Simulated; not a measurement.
The same hydrolysis along the group Mg, Zn, Cd.

Program: an electronic-structure code. Geometries: PBE0-D4/def2-TZVP. ΔE: electronic, gas phase. CBS: MP2 limit from def2 TZ/QZ plus the TZ coupled-cluster correction, frozen cores. This one scheme is used for every species. Functionals use def2-TZVPP. def2 core potentials past Kr. For Cd, Mg outer-core shells are correlated without core-valence functions, which leaves a few kJ/mol of doubt a bond. Scalar relativity is left out up to krypton. One conformer a species, not always the lowest.

```csv
reaction,ωB97X-V (kJ/mol),HF/CBS(def2) (kJ/mol),CCSD/CBS(def2) (kJ/mol)
`C[S][Mg][S]C` + H₂O → `C[S][Mg][OH]` + CH₃SH,-8,-9,-5
`C[S][Zn][S]C` + H₂O → `C[S][Zn][OH]` + CH₃SH,42,42,47
`C[S][Cd][S]C` + H₂O → `C[S][Cd][OH]` + CH₃SH,67,72,75
```

(1) Give the CCSD(T)/CBS values in the same order. (An estimate is asked.)

Largest T1 diagnostic: 0.015, for `C[S][Zn][OH]`.

Results:

(1) Computed: -3, 48, 76 kJ/mol.

Wall times of runs on species here: PBE0-D4/def2-TZVP vibrational analysis (6 runs), 0.8 to 98 s each. They ran on 2 to 4 threads of various AMD EPYC, Arm Neoverse and Intel Xeon processors (where recorded), plus one NVIDIA H100 GPU for one of the runs. Some shared hosts and GPUs; development build.
